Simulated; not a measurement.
Z-matrix (Å, degrees):
```
Si
Si 1 2.3543
H 2 1.5095 1 109.58
H 2 1.5095 3 108.36 1 119.52
Si 2 2.3537 3 109.53 4 119.43
Si 5 2.3538 2 109.31 3 -179.31
H 6 1.5119 5 108.38 2 60.48
Si 5 2.3538 2 109.32 3 60.62
H 8 1.5119 5 108.39 2 -60.48
Si 8 2.3541 9 109.96 5 -119.27
H 10 1.5122 8 109.94 9 -62.39
Si 6 2.3541 7 109.96 5 119.27
H 12 1.5122 6 109.94 7 62.40
Si 5 2.3543 2 109.96 3 -59.34
H 14 1.5092 5 109.30 2 59.21
H 14 1.5092 15 108.32 5 119.00
Si 10 2.3545 11 109.87 8 -121.54
H 17 1.5122 10 109.87 11 62.55
Si 17 2.3541 18 109.94 1 -119.13
H 19 1.5119 17 109.96 18 -62.39
Si 19 2.3538 20 108.39 17 119.27
Si 21 2.3537 19 109.32 20 -60.48
H 22 1.5095 21 109.53 19 179.32
H 22 1.5095 23 108.36 21 119.43
Si 21 2.3538 22 109.31 23 -60.61
H 25 1.5119 21 108.38 22 60.48
Si 25 2.3541 26 109.96 21 119.27
H 27 1.5122 25 109.94 26 62.40
Si 21 2.3543 22 109.96 23 59.36
H 29 1.5092 21 109.30 22 -59.20
H 29 1.5092 30 108.32 21 -119.00
Si 22 2.3543 23 109.58 24 119.52
Si 19 2.3549 20 109.71 21 119.46
H 33 1.5117 19 109.24 20 62.29
Si 6 2.3549 7 109.71 5 -119.45
H 35 1.5117 6 109.24 7 -62.29
Si 8 2.3549 9 109.71 5 119.46
H 37 1.5117 8 109.24 9 62.29
Si 25 2.3549 26 109.71 21 -119.45
H 39 1.5117 25 109.24 26 -62.29
Si 32 2.3555 22 109.79 23 -59.39
H 41 1.5095 32 109.27 22 59.23
H 41 1.5095 42 108.39 32 119.00
Si 1 2.3555 2 109.79 3 59.38
H 44 1.5095 1 109.27 2 59.22
H 44 1.5095 45 108.39 1 119.00
Si 37 2.3555 38 110.29 8 120.45
H 47 1.5091 37 110.00 38 58.42
H 47 1.5092 48 108.29 37 119.95
Si 33 2.3555 34 110.29 19 120.45
H 50 1.5091 33 110.00 34 58.42
H 50 1.5092 51 108.29 33 119.95
Si 35 2.3555 36 110.28 6 -120.45
H 53 1.5091 35 110.00 36 -58.42
H 53 1.5092 54 108.29 35 -119.95
Si 39 2.3555 40 110.28 25 -120.45
H 56 1.5091 39 110.00 40 -58.42
H 56 1.5092 57 108.29 39 -119.95
Si 41 2.3556 42 110.15 43 120.57
H 59 1.5124 41 110.35 42 -59.76
Si 44 2.3556 45 110.15 46 120.57
H 61 1.5124 44 110.35 45 -59.76
Si 29 2.3566 30 109.98 31 -120.23
H 63 1.5119 29 109.70 30 59.61
Si 14 2.3566 15 109.98 16 120.23
H 65 1.5119 14 109.70 15 -59.61
```
Charge 0, multiplicity 1.

Problem. Estimate the total energy, LUMO, HOMO–LUMO gap, vertical ionisation energy (Delta-SCF) and dipole moment that PBE0-D3(BJ)/def2-SVP // PBE-D3(BJ)/def2-SVP run with an electronic-structure code returns for this input.

Solution. 
```json
{
 "total_energy": "-236759.47 eV",
 "LUMO": "-1.88 eV",
 "HOMO–LUMO gap": "4.75 eV",
 "vertical ionisation energy (Delta-SCF)": "7.50 eV",
 "dipole_moment": "0.00 D"
}
```
